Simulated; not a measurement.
The structure below was handed to an optimiser as a first guess. [BH3N]+ (intended: bonds B1–N2, B1–H3, N2–H4, N2–H5), all coordinates scaled by 1.25.

```xyz
5

B      0.9765    -0.1195    -0.0226
N     -0.6292     0.0746     0.0089
H      2.4036    -0.2882    -0.0426
H     -1.2461     1.1921     0.1469
H     -1.5048    -0.8590    -0.0905
```
Charge +1, spin multiplicity 1.

Method: frozen-core CCSD(T)/def2-TZVP, restricted as run.

After 7 energy evaluations the energy has fallen by 390.4 kJ/mol and the intended bonds are there. Against the start: Newly counted as bonds: B1–H3 (1.44 → 1.17 Å), N2–H4 (1.28 → 1.02 Å), N2–H5 (1.28 → 1.02 Å). The end point (C2v): minimum.

Final geometry:
```xyz
5

B      0.7751    -0.0938    -0.0148
N     -0.5350     0.0647     0.0102
H      1.9399    -0.2347    -0.0370
H     -0.9859     0.9759     0.1185
H     -1.1941    -0.7120    -0.0769
```

Bonds are judged by distance (1.2 times the sum of covalent radii, 1.32 for bridging hydrogen, 1.5 where pieces are held stiffly; atoms across a flat four-ring of two O, N, S or halogen bridges, and doubly bridged s-block atoms, are not joined).
